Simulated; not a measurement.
Reactions of `OBCl`.

Computed with an electronic-structure code on PBE0-D4/def2-TZVP structures; ΔE is electronic, products minus reactants. CCSD(T)/CBS adds triple-zeta CCSD(T) − MP2 to the extrapolated MP2 energy (def2 sets, frozen cores). Small cases extrapolate CCSD(T) itself. Double bonds are as drawn, so ΔE can hold a change between cis and trans. DFT in def2-TZVPP. def2 core potentials past Kr. For Br, Ge, In, Se outer-core shells are correlated without core-valence functions, which leaves a few kJ/mol of doubt a bond. Scalar relativity is left out up to krypton. Each species was taken in one conformer, which may not be the lowest. Close contacts that the SMILES don't draw, and that count in the energies: Cl···Al 2.55 Å in `[CH3][Al]([CH3])[O]BCl`.

```tsv
reaction	CCSD(T)/CBS(def2) (kJ/mol)
`OBCl` + `[InH2][CH]1C[SiH2]1` → `ClBC1C[SiH2]1` + `[OH][InH2]`	?
`OBCl` + `BC` → `BCBCl` + H₂O	117
`OBCl` + `C=C(N)S` → `C=C(N)SBO` + HCl	2
`OBCl` + HBr → `ClBBr` + H₂O	60
`OBCl` + `[CH3][Al]([CH3])[OH]` → `[CH3][Al]([CH3])[O]BCl` + H₂O	-24
`OBCl` + H₂ → `BO` + HCl	80
`OBCl` + `[SiH3][SeH]` → `[SiH3][Se]BCl` + H₂O	?
`OBCl` + `C/C=[N]\[GeH3]` → `OB/C=[N]/[GeH3]` + `CCl`	132
`OBCl` + `N#CO` → `N#COBO` + HCl	?
`OBCl` + `N[SiH2]C[SiH](N)F` → `N[SiH2]CBCl` + `N[SiH](O)F`	24
```

Fill in the missing values. (An estimate is asked.)

The program gave: `OBCl` + `[InH2][CH]1C[SiH2]1` → `ClBC1C[SiH2]1` + `[OH][InH2]`: +43.1 kJ/mol; `OBCl` + `[SiH3][SeH]` → `[SiH3][Se]BCl` + H₂O: +64.5 kJ/mol; `OBCl` + `N#CO` → `N#COBO` + HCl: -29.9 kJ/mol.

Largest T1 diagnostic: 0.017, for `[OH][InH2]`.

Extrapolated directly: `OBCl` + H₂ → `BO` + HCl.

Wall-clock times of runs on species here (2 to 15 atoms): PBE0-D4/def2-TZVPP single point (26 runs), 0.05 to 6.5 s each on 2 to 4 threads, plus one NVIDIA H100 GPU for 2 of the runs; PBE0-D4/def2-TZVP vibrational analysis (17 runs), 0.15 s to 4.7 min each on 2 threads. They ran on various AMD EPYC, Arm Neoverse and Intel Xeon processors (where recorded). Some hosts and some GPUs were shared, so the times are rough. The program was a development build.
